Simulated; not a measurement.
Values are calculated unless marked as measured or tabulated.
Kinetic energies: the exact non-interacting value of the Kohn-Sham orbitals and orbital-free approximations, as 100 (|E| - |E exact|)/|E exact|, negative where the magnitude is too small. Species: Cn [Rn] 5f14 6d10 7s2; Pm54+ [He] 2s2 2p3; Hg34+ [Kr] 4d10; Br2+ [Ar] 3d10 4s2 4p3; Ge4+ [Ar] 3d10. Level of theory: non-relativistic Kohn-Sham, exchange-only PBE, spin-polarised, spherical densities, point nucleus (a radial shooting solver on a logarithmic mesh with Libxc functionals). Every spin shell is full or empty, so the densities are truly spherical. Functionals are evaluated on that one density, not self-consistently.

functional            Cn    Pm54+    Hg34+     Br2+     Ge4+
exact (hartree)  40935.6  5785.27  17789.7  2570.96  2071.45
Thomas-Fermi       -4.13    -7.91    -4.90    -5.95    -6.19
TF + vW/9          -0.62    -0.45    -0.79    -0.74    -0.81
TF + vW/5          +2.19    +5.52    +2.50    +3.42    +3.49
revAPBEK           +0.17    +0.48    +0.10    +0.31    +0.26
Perdew 92          -0.61    -0.44    -0.78    -0.73    -0.80
Thakkar            -0.86    -0.22    -0.84    -0.49    -0.53
Pearson            -0.74    -2.53    -0.99    -1.10    -1.22
LKT               +14.03   +35.94   +16.69   +22.05   +22.88
Ernzerhof          -0.45    +0.79    -0.54    -0.39    -0.43

Run times: 5 timed runs behind this took 0.09 to 0.33 s of wall time each (median 0.16 s), on one thread (processor not recorded).
